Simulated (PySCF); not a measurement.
Choosing a molecule for a target property.

Each SMILES stands for a single optimised conformer of the isolated species (atoms past krypton carry core potentials, spin–orbit coupling is left out); the electronic structure was computed with PySCF and density fitting.

(1) Wanted: lowest singlet excitation above 7 eV (TDDFT B3LYP/def2-SVPD) and HOMO–LUMO gap above 7.5 eV (B3LYP/def2-SVPD), at PBE0-D3(BJ)/def2-SVP geometries. Which candidate meets both?
A. `FC1CC1`
B. `F[C@@H]1CC[CH2][Ge@@H]([F])[CH2]1`
C. `C#C[c-]12->[Hf+]345([Cl])([Cl])([Cl])<-[cH]([cH]->3[cH]->41)[cH]->52`
D. `[CH3][Ge]([Cl])([Cl])[Cl]`

Answers

(1) A. Computed values:
| species | lowest singlet excitation | HOMO–LUMO gap |
| --- | --- | --- |
| C#C[c-]12->[Hf+]345([Cl])([Cl])([Cl])<-[cH]([cH]->3[cH]->41)[cH]->52 | 4.32 eV | 5.02 eV |
| [CH3][Ge]([Cl])([Cl])[Cl] | 6.14 eV | 7.25 eV |
| F[C@@H]1CC[CH2][Ge@@H]([F])[CH2]1 | 6.80 eV | 7.76 eV |
| FC1CC1 | 7.63 eV | 8.70 eV |

Timing: 4 timed runs behind this (TDDFT B3LYP/def2-SVPD; inputs of 8 to 18 atoms) took 20 s to 18 min of wall time each, on one thread of AMD EPYC (where recorded). Some hosts were shared with other jobs.
